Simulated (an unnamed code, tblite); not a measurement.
Forces on cis-MoCpMe(P(NMe2)3)(CO)2 (C14H26MoN3O2P) at its r2SCAN-D4/def2-SVP geometry. Charge 0, multiplicity 1.

In the def2 sets Mo takes a core potential; there is no spin–orbit coupling. The xTB rows come from tblite. Single mean-field runs in def2-TZVP are fitted with def2-universal-jkfit. Another isomer (singlet) lies 0.15 eV lower at PBE0-D4/def2-TZVP; other spin states weren't run for this one.

GFN1-xTB (tblite), largest force 1.18 eV/Å:

```xyz
47
positions Å, forces eV/Å
C     3.024    1.110   -1.061   -0.267   -0.489    0.002
C     3.464    0.056   -1.917   -0.327   -0.061    0.441
C     3.657   -1.112   -1.112   -0.364    0.367    0.067
C     3.316   -0.771    0.234   -0.176    0.269   -0.271
C     2.930    0.602    0.262   -0.170   -0.389   -0.370
C     0.238    0.903   -2.329   -0.158    0.340   -0.325
C    -2.242   -1.677   -1.222   -0.382   -0.568   -0.494
C    -3.181   -0.652    0.771   -0.892   -0.088    0.433
C     0.471   -1.472    2.451    0.220   -0.642    0.532
C    -1.020    0.312    3.041   -0.385    0.233    0.791
C    -2.069    2.189   -0.393   -0.531    0.499   -0.544
C    -0.077    2.564    0.932    0.547    0.787    0.200
C     0.791   -2.425   -0.582   -0.313   -1.070    0.387
C     0.933   -1.483   -2.804   -0.278   -0.516   -1.008
Mo    1.399   -0.653   -1.116    0.815   -0.063   -0.303
N    -2.038   -0.763   -0.116   -0.018    0.149    0.047
N    -0.243   -0.300    1.977   -0.002    0.186   -0.080
N    -1.032    1.600    0.430   -0.276   -0.353    0.404
O     0.440   -3.503   -0.297    0.247    0.992   -0.348
O     0.696   -1.964   -3.839    0.171    0.385    0.934
P    -0.544   -0.054    0.294    0.312    0.040   -0.018
H     2.783    2.125   -1.375    0.303   -0.149    0.119
H     3.651    0.137   -2.988    0.187    0.037    0.288
H     4.028   -2.077   -1.457    0.141    0.275    0.119
H     3.384   -1.433    1.097    0.206    0.205   -0.170
H     2.630    1.162    1.147    0.294   -0.076   -0.164
H     0.253    1.863   -1.791    0.016   -0.281   -0.264
H    -0.811    0.658   -2.555    0.365    0.107    0.073
H     0.755    1.046   -3.292   -0.180    0.017    0.254
H    -1.365   -1.676   -1.880   -0.191    0.013    0.114
H    -2.414   -2.714   -0.874    0.080    0.391   -0.024
H    -3.122   -1.363   -1.815    0.328   -0.075    0.228
H    -4.102   -0.487    0.183    0.310   -0.061    0.124
H    -3.329   -1.569    1.376    0.153    0.286   -0.244
H    -3.070    0.200    1.453    0.035   -0.243   -0.236
H     1.063   -1.208    3.347   -0.186   -0.039   -0.323
H     1.160   -1.845    1.685   -0.131    0.091    0.104
H    -0.213   -2.299    2.731    0.169    0.371   -0.158
H    -1.564    1.190    2.670    0.159   -0.260    0.101
H    -0.346    0.639    3.855   -0.165   -0.094   -0.302
H    -1.751   -0.396    3.483    0.271    0.183   -0.247
H    -2.758    2.791    0.231    0.288   -0.237   -0.160
H    -1.653    2.852   -1.176   -0.069   -0.211    0.295
H    -2.651    1.404   -0.893    0.178    0.194    0.154
H     0.531    3.025    0.124   -0.259   -0.222    0.255
H    -0.605    3.381    1.458    0.111   -0.296   -0.187
H     0.604    2.088    1.651   -0.187    0.071   -0.227
```

GFN2-xTB (tblite), largest force 1.36 eV/Å:

```
C -0.309 -0.683 0.056
C -0.441 -0.075 0.556
C -0.427 0.447 0.104
C -0.238 0.382 -0.414
C -0.194 -0.528 -0.545
C -0.082 -0.088 -0.046
C -0.158 -0.140 -0.034
C -0.292 -0.012 0.171
C -0.023 -0.140 0.112
C -0.167 0.017 0.193
C -0.066 0.078 -0.236
C 0.183 0.159 0.006
C -0.489 -0.600 0.077
C -0.401 -0.397 -0.552
Mo 0.204 -0.276 0.044
N 0.347 0.204 0.126
N -0.086 0.073 -0.386
N -0.075 -0.544 0.266
O 0.435 1.212 -0.394
O 0.304 0.531 1.211
P -0.160 0.217 0.017
H 0.346 -0.169 0.117
H 0.225 0.042 0.306
H 0.178 0.304 0.138
H 0.261 0.219 -0.182
H 0.313 -0.099 -0.189
H -0.008 -0.338 -0.331
H 0.381 0.225 0.036
H -0.213 0.029 0.295
H -0.135 0.042 0.184
H 0.030 0.370 -0.059
H 0.261 -0.084 0.235
H 0.276 -0.085 0.145
H 0.072 0.267 -0.233
H 0.058 -0.282 -0.263
H -0.199 -0.029 -0.276
H -0.242 0.129 0.075
H 0.204 0.322 -0.100
H 0.203 -0.281 0.096
H -0.164 -0.099 -0.277
H 0.263 0.203 -0.166
H 0.279 -0.205 -0.151
H -0.136 -0.178 0.281
H 0.236 0.209 0.184
H -0.226 -0.137 0.266
H 0.119 -0.275 -0.197
H -0.245 0.064 -0.266
```

PBE-D4/def2-TZVP (unnamed code), largest force 0.46 eV/Å:

```
C -0.026 0.128 -0.028
C 0.060 0.029 -0.157
C 0.093 -0.149 -0.050
C 0.019 -0.078 0.123
C -0.012 0.065 0.103
C -0.105 0.139 -0.144
C -0.001 -0.093 -0.129
C -0.149 0.032 0.106
C 0.099 -0.166 0.034
C -0.104 0.066 0.121
C -0.127 0.047 -0.110
C 0.128 0.106 0.066
C 0.048 0.333 -0.107
C 0.019 0.131 0.338
Mo 0.037 0.126 0.187
N 0.263 0.106 0.060
N 0.003 0.093 -0.280
N 0.046 -0.279 0.049
O -0.110 -0.403 0.087
O -0.076 -0.204 -0.402
P -0.198 -0.007 0.101
H 0.021 -0.121 0.037
H -0.021 -0.012 0.135
H -0.045 0.121 0.043
H -0.020 0.082 -0.106
H 0.029 -0.070 -0.112
H 0.010 -0.085 -0.037
H 0.107 0.007 0.023
H -0.039 -0.024 0.086
H -0.053 0.005 0.057
H 0.010 0.088 -0.016
H 0.052 -0.016 0.047
H 0.036 -0.010 0.023
H 0.014 0.050 -0.047
H -0.006 -0.067 -0.042
H -0.042 0.002 -0.045
H -0.061 0.043 0.037
H 0.045 0.075 -0.021
H 0.032 -0.050 0.018
H -0.023 -0.022 -0.041
H 0.041 0.034 -0.029
H 0.039 -0.026 -0.019
H -0.018 -0.042 0.046
H 0.043 0.058 0.035
H -0.048 -0.033 0.051
H 0.023 -0.040 -0.033
H -0.037 0.032 -0.057
```

Wall times with 47 atoms in the input: PBE-D4/def2-TZVP single point in the unnamed code, 5.5 s on one NVIDIA H100 GPU, with 4 threads of AMD EPYC 7R13. The hosts and some GPUs were shared, so the times are rough. The unnamed code was a development build.
